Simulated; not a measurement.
Values are calculated unless marked as measured or tabulated.
U I, 92 electrons, occupied as [Rn] 5f3 7s2 7p1 (not the ground configuration). Level of theory: Dirac Kohn-Sham, PBE, spin-unpolarised, spherical densities, point nucleus; open shells fill j = l - 1/2 first (a radial shooting solver on a logarithmic mesh with Libxc functionals).

Spin-orbit splittings of the eigenvalues, e(l+1/2) - e(l-1/2), with zeta = 2 splitting/(2l+1) and mean radii in bohr:

shell,occ.,splitting (eV),zeta (eV),<r> j=l-1/2,<r> j=l+1/2
2p,6,3830,2553,0.04576,0.05599
3p,6,882.5,588.3,0.1382,0.1566
3d,10,178.9,71.57,0.1351,0.1405
4p,6,230.0,153.4,0.3183,0.3548
4d,10,42.28,16.91,0.3517,0.3626
4f,14,11.01,3.146,0.3521,0.3575
5p,6,54.33,36.22,0.6951,0.7743
5d,10,8.042,3.217,0.8687,0.8969
5f,3,0.8361,0.2389,1.458,1.507
6p,6,8.937,5.958,1.647,1.881
7p,1,0.7052,0.4701,5.032,5.843

The calculation behind this took 0.23 s on one thread of Intel Xeon Platinum 8375C. The host was shared, so the time is rough.
